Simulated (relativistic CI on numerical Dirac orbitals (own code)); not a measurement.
## Line list: Electric-dipole lines, Bh104+

Method of calculation: Dirac-Coulomb-Breit CI, separate exchange-only KLI orbitals for each configuration, model QED, unscaled Slater integrals (own radial code, finite nucleus).

Configuration list (outside the closed core 1s2): 2s, 2p, 3s, 3p, 3d, 4s, 4p, 4d, 4f, 5s, 5p, 5d, 5f, 5g, 6s, 6p, 6d. Levels of other configurations are missing.

```tsv
λ vac (nm)	Lower	Upper	A (s⁻¹)	gf	Branching (%)
0.04062	2p 2P°_1/2 [2]	3d 2D_3/2 [7]	8.27e+15	8.18e-01	84.9
0.05622	2p 2P°_3/2 [3]	3d 2D_5/2 [8]	7.65e+15	2.18e+00	97.8
0.13179	2s 2S_1/2 [1]	2p 2P°_3/2 [3]	5.25e+14	5.47e-01	99.4
0.15543	3p 2P°_3/2 [6]	4d 2D_5/2 [14]	8.35e+14	1.81e+00	24.5
0.15556	3d 2D_3/2 [7]	4f 2F°_5/2 [13]	1.68e+15	3.65e+00	89.3
0.16566	3d 2D_5/2 [8]	4f 2F°_7/2 [15]	1.66e+15	5.47e+00	95.3
0.33410	4p 2P°_3/2 [11]	5d 2D_5/2 [21]	1.69e+14	1.69e+00	9.5
0.33440	4d 2D_3/2 [12]	5f 2F°_5/2 [20]	2.99e+14	3.00e+00	30.1
0.35311	4f 2F°_5/2 [13]	5g 2G_7/2 [22]	5.14e+14	7.69e+00	93.6
0.35315	4d 2D_5/2 [14]	5f 2F°_7/2 [23]	3.14e+14	4.69e+00	34.2
0.36179	4f 2F°_7/2 [15]	5g 2G_9/2 [24]	5.16e+14	1.01e+01	97.0
0.44384	3s 2S_1/2 [4]	3p 2P°_3/2 [6]	8.60e+13	1.02e+00	5.3
0.45544	3p 2P°_1/2 [5]	3d 2D_3/2 [7]	5.63e+13	7.00e-01	0.6
0.61572	5p 2P°_3/2 [18]	6d 2D_5/2 [29]	4.91e+13	1.68e+00	4.7
1.0743	4s 2S_1/2 [9]	4p 2P°_3/2 [11]	2.09e+13	1.44e+00	2.0
1.0993	4p 2P°_1/2 [10]	4d 2D_3/2 [12]	1.71e+13	1.24e+00	0.4
2.1392	5s 2S_1/2 [16]	5p 2P°_3/2 [18]	6.76e+12	1.85e+00	1.0
2.1860	5p 2P°_1/2 [17]	5d 2D_3/2 [19]	5.98e+12	1.71e+00	0.3
3.7546	6s 2S_1/2 [25]	6p 2P°_3/2 [27]	2.66e+12	2.25e+00	0.6
3.8341	6p 2P°_1/2 [26]	6d 2D_3/2 [28]	2.44e+12	2.15e+00	0.2
```

Terms are leading LS components. Brackets give the number of a level in order of energy, since labels repeat. The list gives strong lines, with weight on those to low levels, without lines whose two gauges differ by over a factor of 2.5. Levels whose partners in the same complex of configurations lie outside the list can be far off, and so can their lines. Rates are taken at the computed energies, electric ones in the length gauge.

At this charge energies of transitions that change n are usually good to better than 1 %, and those within a shell (Δn = 0) to a few per cent.

The run behind this needed 1.3 s on one thread (processor not recorded).
